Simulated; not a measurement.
Task: Charge is removed step by step from the 4s1/2 level of Ge, starting from [Ar] 3d10 4s2 4p2. Method: Dirac Kohn-Sham, PBE, spin-unpolarised, spherical densities, finite nucleus; open shells fill j = l - 1/2 first; Fermi nuclear charge, rms radius 4.0742 fm; computed with a radial shooting solver on a logarithmic mesh with Libxc functionals. At the starting occupation the eigenvalue is -11.630 eV. Estimate the energy to remove one whole electron from this level, the eigenvalue at the end, and how far E(n) bends from a straight line.

Result: Delta-SCF 16.065 eV; final eigenvalue -20.742 eV; the deviation from the straight line is -1.141 eV at 0.5 electron removed, the largest on the grid computed. Slater's transition state (half an electron removed) gives 16.004 eV. Integrating minus the eigenvalue over the occupation (Janak's theorem) gives 16.065 eV. The mean slope of the eigenvalue, de/dn, is 9.11 eV per electron.

Timing: 9 timed runs behind this needed 0.07 to 0.08 s of wall time each (median 0.08 s), on one thread (processor not recorded).
